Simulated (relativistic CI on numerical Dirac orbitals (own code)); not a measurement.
Sensitivity of the levels of Hs⁵⁸⁺ to α and to the nuclear radius

Calculated at this level of theory: Dirac-Coulomb-Breit CI, KLI orbitals optimised for each configuration, derivatives by finite differences, unscaled Slater integrals, QED left out (own radial code, finite nucleus).

Configuration list (outside the closed core [Ar] 3d10 4p6 4d10): 4s²4f⁴, 4s²4f³5s, 4s²4f³5p, 4s²4f²5s², 4s4f⁵, 4f⁴5s². Levels of other configurations are missing.

With x = (α/α₀)² − 1 an excitation energy changes as ω = ω₀ + qx; K = 2q/ω₀ is the relative enhancement. Terms are leading LS components, so labels can repeat. The field-shift factor is F = δν/δ⟨r²⟩ for the transition from the lowest level.

Lowest level 4s²4f⁴ ³H4.

```csv
Level,ω₀ (cm⁻¹),q (cm⁻¹),K,F (GHz/fm²)
4s²4f⁴ ³F2,60895,-3208,-0.105,2.36
4s²4f⁴ ³P0,193456,5856,0.0605,12
4s²4f⁴ ⁵I5,248148,267600,2.16,75.5
4s²4f⁴ ⁵I4,282191,260500,1.85,75.6
4s²4f⁴ ⁵F1,298022,266600,1.79,77.6
4s²4f⁴ ³K6,301642,268800,1.78,79.2
4s²4f⁴ ³L7,308749,259400,1.68,77.7
4s²4f⁴ ³M8,312936,253100,1.62,76.8
4s²4f⁴ ³G3,313906,263300,1.68,78
4s²4f⁴ ⁵G2,319140,264200,1.66,78.4
4s²4f⁴ ⁵G3,327753,266200,1.62,79.3
4s²4f⁴ ³P2,342694,270200,1.58,81.2
4s²4f⁴ ³I5,364116,265500,1.46,81.7
```

At this charge energies of transitions that change n are usually good to better than 1 %, and those within a shell (Δn = 0) to a few per cent.
